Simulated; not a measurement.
Tuning the range parameter of LC-ωPBE so that −HOMO meets the ionisation energy; basis def2-TZVP. System: Ge(NCO)H3 (CH₃GeNO). Charge 0, multiplicity 1. Geometry: r2SCAN-D4/def2-SVP. The ionised state is a doublet.

Geometry of the singlet:

```xyz
7

Ge   -0.929   -0.521   -0.173
N     0.749    0.170   -0.045
C     1.654    0.890    0.281
O     2.573    1.565    0.570
H    -1.433   -0.815    1.244
H    -0.801   -1.802   -0.998
H    -1.813    0.513   -0.878
```

```json
{"ω (1/bohr)": "0.1", "HOMO (eV)": "-8.47", "LUMO (eV)": "0.64", "vertical IE (eV)": "10.38", "HOMO + IE (eV)": "1.91"}
{"ω (1/bohr)": "0.15", "HOMO (eV)": "-9.09", "LUMO (eV)": "1.17", "vertical IE (eV)": "10.46", "HOMO + IE (eV)": "1.37"}
{"ω (1/bohr)": "0.2", "HOMO (eV)": "-9.62", "LUMO (eV)": "1.57", "vertical IE (eV)": "10.57", "HOMO + IE (eV)": "0.95"}
{"ω (1/bohr)": "0.3", "HOMO (eV)": "-10.45", "LUMO (eV)": "2.08", "vertical IE (eV)": "10.77", "HOMO + IE (eV)": "0.32"}
```

Question: Where does the tuning condition hold?

Answer: Not within the range that was run.

Time and hardware: 8 timed runs behind this (inputs of 7 atoms) took 0.85 to 3.5 s of wall time each (median 2 s), on 4 threads of Intel Xeon Platinum 8581C. Launch command: `dft run in.yaml --threads 4 --pin off --events-out ev --progress --plain --max-ram 3916MiB`. The hosts were shared, so the times are rough. The program was a development build.
